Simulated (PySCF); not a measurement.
Radial density of Ra⁺ (radium, charge +1)

r2SCAN0, [Rn] 7s1, 2S determinant. All numbers are calculated (PySCF 2.14, the spin-free X2C one-electron Hamiltonian (Gaussian nucleus), in aug-cc-pVTZ-X2C).

```json
{"r (bohr)": "0.0181", "4πr²ρ (e/bohr)": "109.6", "4πr²(ρα − ρβ)": "-0.0007"}
{"r (bohr)": "0.0305", "4πr²ρ (e/bohr)": "143.4", "4πr²(ρα − ρβ)": "0.0019"}
{"r (bohr)": "0.0513", "4πr²ρ (e/bohr)": "165.7", "4πr²(ρα − ρβ)": "0.0020"}
{"r (bohr)": "0.0863", "4πr²ρ (e/bohr)": "135.1", "4πr²(ρα − ρβ)": "0.0019"}
{"r (bohr)": "0.145", "4πr²ρ (e/bohr)": "153.0", "4πr²(ρα − ρβ)": "0.0025"}
{"r (bohr)": "0.244", "4πr²ρ (e/bohr)": "98.42", "4πr²(ρα − ρβ)": "0.0102"}
{"r (bohr)": "0.410", "4πr²ρ (e/bohr)": "86.22", "4πr²(ρα − ρβ)": "0.0014"}
{"r (bohr)": "0.690", "4πr²ρ (e/bohr)": "34.29", "4πr²(ρα − ρβ)": "0.0103"}
{"r (bohr)": "1.16", "4πr²ρ (e/bohr)": "14.78", "4πr²(ρα − ρβ)": "0.0584"}
{"r (bohr)": "1.95", "4πr²ρ (e/bohr)": "5.738", "4πr²(ρα − ρβ)": "-0.0213"}
{"r (bohr)": "3.29", "4πr²ρ (e/bohr)": "1.013", "4πr²(ρα − ρβ)": "0.2837"}
{"r (bohr)": "5.53", "4πr²ρ (e/bohr)": "0.1721", "4πr²(ρα − ρβ)": "0.1668"}
{"r (bohr)": "9.30", "4πr²ρ (e/bohr)": "0.003582", "4πr²(ρα − ρβ)": "0.0036"}
```

Densities and radii are taken from the X2C orbitals without a picture-change correction, which distorts them close to the nucleus.

Spin-orbit coupling, which splits the p, d and f shells strongly at this Z, is absent.

Problem. Where is the radial spin density 4πr²(ρα − ρβ) most negative, and why is it negative at all?

Solution. Around r = 1.95 bohr, down to -0.0213 e/bohr: exchange with the open shell polarises the paired shells in an unrestricted calculation.
